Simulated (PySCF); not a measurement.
Input for PySCF:
```python
from pyscf import gto, scf, dft

mol = gto.Mole()
mol.atom = '''
    N    -1.084208    0.034696   -0.003522
    C     0.169541   -0.378673    0.005976
    O     1.219079    0.204885    0.000415
    H    -1.343784    1.022254   -0.018599
    H    -1.836633   -0.632171    0.004077
'''
mol.basis = 'def2-svpd'
mol.charge = 0
mol.spin = 1
mol.verbose = 4
mol.build()

mf = dft.UKS(mol)
mf.xc = 'bhandhlyp'
mf = mf.density_fit(auxbasis='def2-universal-jkfit')
mf.kernel()
```

Question: What does this run give for the Mulliken (on the basis functions themselves) charges in atom order, dipole moment?

Answer: 
```json
{
 "Mulliken (on the basis functions themselves) charges in atom order": "N1 0.08, C2 0.35, O3 -0.41, H4 -0.03, H5 0.00",
 "dipole_moment": "4.07 D"
}
```

These values belong to the state on which the SCF converged, which isn't shown to be the lowest. Mulliken charges are unreliable in a basis with diffuse functions such as def2-SVPD: the slightly positive N and nearly neutral H atoms come from how the overlap is shared out, and don't show the real polarity of the N–H bonds.
